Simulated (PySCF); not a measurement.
Predicted microwave data (B3LYP/def2-SVPD in PySCF (dipole) on a GFN2-xTB geometry, gas phase) for one isomer of C7H8FN:

* Rotational constants: A = 2459, B = 1038, C = 762.6 MHz
* Dipole components: |μa| = 1.60 D, |μb| = 2.07 D, |μc| = 0.07 D
* Inertial defect: -29.54 u·Å²
* κ: -0.67

**Question.** Which structure is it? (One computed conformer of each.)
A. `[CH2:1]=[C:2]([C:3]#[N:4])/[C:5]([F:6])=[CH:7]/[CH2:8][CH3:9]` with C1–C2–C5–F6 0°, C5–C7–C8–C9 -122°
B. `[CH3:1][NH:2][c:3]1[cH:4][cH:5][cH:6][c:7]([F:8])[cH:9]1` with C1–N2–C3–C4 168°
C. `[CH3:1][NH:2][c:3]1[cH:4][cH:5][cH:6][cH:7][c:8]1[F:9]` with C1–N2–C3–C4 15°
D. `[H]/[N:6]=[C:5](\[CH:4]=[C:3]=[C:2]=[CH2:1])[CH2:7][CH2:8][F:9]` with C3–C4–C5–N6 1°, C4–C5–C7–C8 -77°, C5–C7–C8–F9 71°

**Answer.** A. It is C=C(C#N)/C(F)=C/CC, an asymmetric top, point group C1. The candidates at the same level (rigid rotor, commonest isotopes):

```json
{"SMILES": "CNc1cccc(F)c1", "A (MHz)": "2804", "B (MHz)": "1259", "C (MHz)": "875.0", "μa (D)": "3.02", "μb (D)": "1.10", "μc (D)": "0.46", "Δ (u·Å²)": "-4.00", "point group": "C1", "rotor": "asymmetric top"}
{"SMILES": "[H]/N=C(\\C=C=C=C)CCF", "A (MHz)": "3527", "B (MHz)": "746.5", "C (MHz)": "651.1", "μa (D)": "0.98", "μb (D)": "0.31", "μc (D)": "0.48", "Δ (u·Å²)": "-44.09", "point group": "C1", "rotor": "near-prolate asymmetric top"}
{"SMILES": "C=C(C#N)/C(F)=C/CC", "A (MHz)": "2459", "B (MHz)": "1038", "C (MHz)": "762.6", "μa (D)": "1.60", "μb (D)": "2.07", "μc (D)": "0.07", "Δ (u·Å²)": "-29.54", "point group": "C1", "rotor": "asymmetric top"}
{"SMILES": "CNc1ccccc1F", "A (MHz)": "2522", "B (MHz)": "1522", "C (MHz)": "956.4", "μa (D)": "1.43", "μb (D)": "1.02", "μc (D)": "0.44", "Δ (u·Å²)": "-4.09", "point group": "C1", "rotor": "asymmetric top"}
```

`CNc1cccc(F)c1` has B 21 % too high; `[H]/N=C(\C=C=C=C)CCF` has A 43 % too high; `CNc1ccccc1F` has B 47 % too high. No structure here is proved a minimum.

Cost: 4 timed runs behind this (TDDFT B3LYP/def2-SVPD; inputs of 17 atoms) took 46 to 51 s of wall time each, on one thread of AMD EPYC 7R43 or Arm Neoverse V2 (where recorded). Some hosts were shared with other jobs.
